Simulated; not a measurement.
`B[SiH](C)[SiH3]` + H₂ → `B[SiH2][SiH3]` + CH₄ at 600 K and 1 bar (hydrogenolysis of the Si–C bond).

Calculated with an electronic-structure code (gas phase, PBE0-D4/def2-TZVP geometries, no zero-point term in ΔE). CCSD(T)/CBS adds triple-zeta CCSD(T) − MP2 to the extrapolated MP2 energy (def2 sets, frozen cores). This one scheme is used for every species.

```csv
species,CCSD(T)/CBS energy (Eh),H − E (kJ/mol),S (J/(mol·K))
`B[SiH](C)[SiH3]`,-646.38404,312.6,486.5
H₂,-1.17544,43.9,150.8
`B[SiH2][SiH3]`,-607.10947,221.6,424.2
CH₄,-40.46206,140.4,215.7
```

H − E and S are ideal-gas, rigid-rotor, harmonic terms from PBE0-D4/def2-TZVP, for one conformer and one mirror image of each species. For small species the MP2-based limit differs from directly extrapolated CCSD(T) by up to some mEh (0.8 for H₂); such offsets cancel only in part. 1 Eh = 2625.50 kJ/mol, R = 8.31446 J/(mol·K).

Problem. By hand: ΔE, ΔH, ΔS and ΔG.

Solution. ΔE = (-607.10947) + (-40.46206) − (-646.38404) − (-1.17544) = -0.01205 Eh = -31.6 kJ/mol. Δ(H − E) = 221.6 + 140.4 − 312.6 − 43.9 = 5.5, so ΔH = -26.1 kJ/mol. ΔS = 424.2 + 215.7 − 486.5 − 150.8 = 2.6 J/(mol·K). ΔG = -26.1 − 600 × (2.6)/1000 = -27.7 kJ/mol.

Problem. By hand: the equilibrium constant, and the temperature at which ΔG would vanish if ΔH and ΔS stayed fixed.

Solution. log₁₀ K = −ΔG/(RT ln 10) = 2.4. ΔH and −TΔS have one sign here, so there is no such temperature.

The number of gas molecules stays the same, so ΔS is small and ΔH decides. A doubt of 5 kJ/mol in ΔE shifts log₁₀ K by 0.4 here. Other conformers and mirror images would add mixing entropy, several J/(mol·K) or more a flexible species. These are equilibria of isolated gas molecules and say nothing of rates. Largest T1 diagnostic: 0.014 (customary marks: 0.02 for closed shells, 0.045 for open ones).

ΔS is within the doubt of such terms, so its sign, and with it that verdict, could turn.

Wall times of runs on species here (2 to 13 atoms): PBE0-D4/def2-TZVP relaxation (4 runs), 0.15 to 26 s each; PBE0-D4/def2-TZVP vibrational analysis (4 runs), 0.15 s to 2.6 min each. They ran on 2 to 4 threads of Arm Neoverse V1 (where recorded). Some hosts were shared, so the times are rough. The program was a development build.
